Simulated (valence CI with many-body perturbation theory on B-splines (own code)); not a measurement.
Sg XXXIV: E2, M1 decay

Computed by valence CI with perturbative core correlation (CI+MBPT): five valence electrons over a frozen Dirac-Fock core [Xe] 4f14, radial functions for each j: 7 s, 7 p, 8 d, 6 f, 4 g, 1 h, with the one-electron correlation potential Σ1 (screened to all orders), the two-electron term Σ2, the three-electron term Σ3, Breit, model QED; selected single and double excitations, second order for the rest, scaled by the run's own slope (own B-spline code, finite nucleus).

No measured spectrum was set against this ion. As an estimate, large intervals hold to a few tenths of a per cent, small ones and those within an open d or f shell to about a per cent. Excitations out of the core, of the other parity, are not computed and may begin above about 114 eV (a cautious bound); beyond it only levels of the ground parity were kept, without lifetimes.

Lines 51 to 100 of 120 in falling wavelength, among levels below 920530 cm⁻¹, chosen from the decays that carry over 1 % of a level's rate. Wavelengths and rates use the calculated energies. Electric multipoles are in the length gauge, E1 and E2 with the static RPA response of the core. S is in atomic units (e²a₀⁴ for E2 and M2, e²a₀⁶ for E3), for M1 in squared Bohr magnetons. Weak lines are less certain than strong ones. Lines between different terms over intervals too small for the method are left out, as are lines whose strength nearly cancels.

Levels are named by their leading jj configuration (3d3/2^4 stands for four electrons in 3d with j = 3/2), which in mixed levels can hold well under half, so a name can repeat and another be missing. Letters in brackets count levels of one name in rising energy.

| λ vac (nm) | Upper | Lower | Type | A (s⁻¹) | S (a.u.) |
| --- | --- | --- | --- | --- | --- |
| 45.41 | (5d3/2^2 5d5/2^3) J=3/2 [b] | (5d3/2^3 5d5/2^2) J=1/2 | M1 | 1.48e+04 | 2.05e-01 |
| 45.37 | (5d3/2 5d5/2^4) J=5/2 [a] | (5d3/2^2 5d5/2^3) J=7/2 [a] | M1 | 1.03e+05 | 2.13e+00 |
| 45.34 | (5d3/2 5d5/2^4) J=9/2 | (5d3/2^2 5d5/2^3) J=7/2 [b] | M1 | 4.12e+04 | 1.42e+00 |
| 45.28 | (5d3/2^3 5d5/2^2) J=3/2 [a] | (5d3/2^4 5d5/2) J=5/2 | M1 | 2.12e+05 | 2.92e+00 |
| 45.21 | (5d3/2^2 5d5/2^3) J=13/2 | (5d3/2^3 5d5/2^2) J=11/2 | M1 | 3.29e+04 | 1.58e+00 |
| 44.55 | (5d3/2 5d5/2^4) J=9/2 | (5d3/2^2 5d5/2^3) J=9/2 [b] | M1 | 1.30e+05 | 4.26e+00 |
| 44.42 | (5d3/2 5d5/2^4) J=3/2 [a] | (5d3/2^2 5d5/2^3) J=5/2 [b] | M1 | 6.04e+04 | 7.84e-01 |
| 44.32 | (5d3/2^2 5d5/2^3) J=7/2 [b] | (5d3/2^3 5d5/2^2) J=5/2 [b] | M1 | 4.21e+03 | 1.09e-01 |
| 44.24 | (5d3/2^2 5d5/2^3) J=3/2 [a] | (5d3/2^3 5d5/2^2) J=3/2 [a] | M1 | 1.94e+05 | 2.49e+00 |
| 44.11 | (5d3/2 5d5/2^4) J=3/2 [a] | (5d3/2^2 5d5/2^3) J=3/2 [a] | M1 | 2.18e+05 | 2.78e+00 |
| 44.05 | (5d3/2 5d5/2^4) J=5/2 [b] | (5d3/2^2 5d5/2^3) J=3/2 [b] | M1 | 7.40e+04 | 1.41e+00 |
| 43.94 | (5d3/2^2 5d5/2^3) J=5/2 [b] | (5d3/2^3 5d5/2^2) J=3/2 [a] | M1 | 3.26e+04 | 6.16e-01 |
| 43.82 | (5d3/2^2 5d5/2^3) J=5/2 [c] | (5d3/2^3 5d5/2^2) J=5/2 [b] | M1 | 7.68e+03 | 1.44e-01 |
| 43.68 | (5d3/2^2 5d5/2^3) J=3/2 [b] | (5d3/2^3 5d5/2^2) J=5/2 [b] | M1 | 5.94e+04 | 7.34e-01 |
| 43.56 | (5d3/2^2 5d5/2^3) J=9/2 [b] | (5d3/2^3 5d5/2^2) J=9/2 | M1 | 1.49e+05 | 4.56e+00 |
| 43.42 | (5d3/2 5d5/2^4) J=11/2 | (5d3/2^2 5d5/2^3) J=13/2 | M1 | 4.70e+04 | 1.71e+00 |
| 43.25 | (5d3/2^2 5d5/2^3) J=5/2 [b] | (5d3/2^3 5d5/2^2) J=7/2 [a] | M1 | 7.56e+04 | 1.36e+00 |
| 42.97 | (5d3/2 5d5/2^4) J=3/2 [a] | (5d3/2^2 5d5/2^3) J=1/2 [a] | M1 | 1.56e+05 | 1.83e+00 |
| 42.83 | (5d3/2^2 5d5/2^3) J=7/2 [b] | (5d3/2^3 5d5/2^2) J=9/2 | M1 | 4.51e+04 | 1.05e+00 |
| 42.71 | (5d3/2^2 5d5/2^3) J=1/2 [b] | (5d3/2^3 5d5/2^2) J=1/2 | M1 | 9.65e+04 | 5.57e-01 |
| 42.68 | (5d3/2^3 5d5/2^2) J=9/2 | (5d3/2^4 5d5/2) J=5/2 | E2 | 2.56e+02 | 3.24e-02 |
| 42.53 | (5d3/2 5d5/2^4) J=7/2 [a] | (5d3/2^2 5d5/2^3) J=9/2 [a] | M1 | 1.41e+05 | 3.22e+00 |
| 42.39 | (5d3/2^2 5d5/2^3) J=7/2 [a] | (5d3/2^3 5d5/2^2) J=5/2 [a] | M1 | 6.01e+04 | 1.36e+00 |
| 42.36 | (5d3/2^2 5d5/2^3) J=7/2 [c] | (5d3/2^3 5d5/2^2) J=7/2 [b] | M1 | 5.66e+04 | 1.28e+00 |
| 41.72 | (5d3/2^2 5d5/2^3) J=9/2 [b] | (5d3/2^3 5d5/2^2) J=11/2 | M1 | 4.82e+04 | 1.30e+00 |
| 41.40 | (5d3/2 5d5/2^4) J=5/2 [a] | (5d3/2^2 5d5/2^3) J=5/2 [a] | M1 | 4.80e+05 | 7.57e+00 |
| 41.30 | (5d3/2^3 5d5/2^2) J=5/2 [b] | (5d3/2^4 5d5/2) J=5/2 | M1 | 2.87e+03 | 4.49e-02 |
| 41.30 | (5d3/2^3 5d5/2^2) J=5/2 [b] | (5d3/2^4 5d5/2) J=5/2 | E2 | 1.13e+03 | 7.28e-02 |
| 41.27 | (5d3/2 5d5/2^4) J=11/2 | (5d3/2^2 5d5/2^3) J=9/2 [a] | M1 | 6.16e+04 | 1.93e+00 |
| 41.23 | (5d3/2 5d5/2^4) J=7/2 [a] | (5d3/2^2 5d5/2^3) J=7/2 [a] | M1 | 1.22e+05 | 2.54e+00 |
| 40.93 | (5d3/2^2 5d5/2^3) J=3/2 [c] | (5d3/2^3 5d5/2^2) J=3/2 [b] | M1 | 3.63e+04 | 3.69e-01 |
| 40.79 | (5d3/2 5d5/2^4) J=11/2 | (5d3/2^2 5d5/2^3) J=11/2 | M1 | 1.96e+05 | 5.91e+00 |
| 40.69 | (5d3/2^2 5d5/2^3) J=7/2 [c] | (5d3/2^3 5d5/2^2) J=5/2 [b] | M1 | 2.54e+04 | 5.07e-01 |
| 40.55 | (5d3/2^2 5d5/2^3) J=9/2 [b] | (5d3/2^3 5d5/2^2) J=7/2 [a] | M1 | 4.13e+04 | 1.02e+00 |
| 40.08 | (5d3/2^2 5d5/2^3) J=5/2 [c] | (5d3/2^3 5d5/2^2) J=3/2 [a] | M1 | 4.14e+04 | 5.94e-01 |
| 40.06 | (5d3/2 5d5/2^4) J=5/2 [b] | (5d3/2^2 5d5/2^3) J=5/2 [b] | M1 | 9.92e+04 | 1.42e+00 |
| 39.97 | (5d3/2^2 5d5/2^3) J=3/2 [b] | (5d3/2^3 5d5/2^2) J=3/2 [a] | M1 | 2.89e+04 | 2.74e-01 |
| 39.91 | (5d3/2^2 5d5/2^3) J=7/2 [b] | (5d3/2^3 5d5/2^2) J=7/2 [a] | M1 | 2.93e+03 | 5.52e-02 |
| 39.87 | (5d3/2^3 5d5/2^2) J=1/2 | (5d3/2^4 5d5/2) J=5/2 | E2 | 7.29e+02 | 1.31e-02 |
| 39.81 | (5d3/2 5d5/2^4) J=5/2 [b] | (5d3/2^2 5d5/2^3) J=3/2 [a] | M1 | 3.21e+04 | 4.50e-01 |
| 39.71 | (5d3/2^3 5d5/2^2) J=7/2 [b] | (5d3/2^4 5d5/2) J=5/2 | M1 | 3.74e+03 | 6.95e-02 |
| 39.51 | (5d3/2^2 5d5/2^3) J=5/2 [c] | (5d3/2^3 5d5/2^2) J=7/2 [a] | M1 | 9.22e+04 | 1.26e+00 |
| 39.43 | (5d3/2^2 5d5/2^3) J=7/2 [c] | (5d3/2^3 5d5/2^2) J=9/2 | M1 | 5.47e+04 | 9.95e-01 |
| 39.23 | (5d3/2 5d5/2^4) J=9/2 | (5d3/2^2 5d5/2^3) J=9/2 [a] | M1 | 4.29e+03 | 9.59e-02 |
| 39.18 | (5d3/2^2 5d5/2^3) J=9/2 [c] | (5d3/2^3 5d5/2^2) J=7/2 [b] | M1 | 5.85e+04 | 1.30e+00 |
| 39.11 | (5d3/2^2 5d5/2^3) J=5/2 [d] | (5d3/2^3 5d5/2^2) J=3/2 [b] | M1 | 5.77e+04 | 7.68e-01 |
| 38.94 | (5d3/2^2 5d5/2^3) J=3/2 [a] | (5d3/2^3 5d5/2^2) J=5/2 [a] | M1 | 1.11e+05 | 9.72e-01 |
| 38.79 | (5d3/2 5d5/2^4) J=9/2 | (5d3/2^2 5d5/2^3) J=11/2 | M1 | 4.16e+04 | 8.99e-01 |
| 38.70 | (5d3/2^2 5d5/2^3) J=5/2 [b] | (5d3/2^3 5d5/2^2) J=5/2 [a] | M1 | 2.54e+03 | 3.27e-02 |
| 38.11 | (5d3/2 5d5/2^4) J=9/2 | (5d3/2^2 5d5/2^3) J=7/2 [a] | M1 | 6.13e+04 | 1.26e+00 |

The calculation behind this took 12 min (wall time) on one thread of Intel Xeon at 2.3 GHz. The host was shared with other jobs, which can slow a run.
